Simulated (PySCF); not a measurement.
The PySCF input:
```python
from pyscf import gto, scf, dft, solvent

mol = gto.Mole()
mol.atom = '''
    B    -0.000000   -0.000000   -0.704565
    O     0.000000    0.000000    0.440353
'''
mol.basis = 'def2-tzvp'
mol.charge = 1
mol.spin = 0
mol.verbose = 4
mol.build()

mf = dft.RKS(mol)
mf.xc = 'pbe'
mf = mf.PCM()
mf.with_solvent.method = 'IEF-PCM'
mf.with_solvent.eps = 2.3741
mf.with_solvent.lebedev_order = 41
mf.kernel()
mf.analyze()
```

Task: What does this run give for the total energy, number of basis functions, HOMO-LUMO gap, HOMO energy, nuclear repulsion energy?

Result: 
```
Property                         Value
-------------------------  -----------
total energy               -99.5354 Eh
number of basis functions           62
HOMO-LUMO gap                  1.94 eV
HOMO energy                  -15.39 eV
nuclear repulsion energy    18.4879 Eh
```
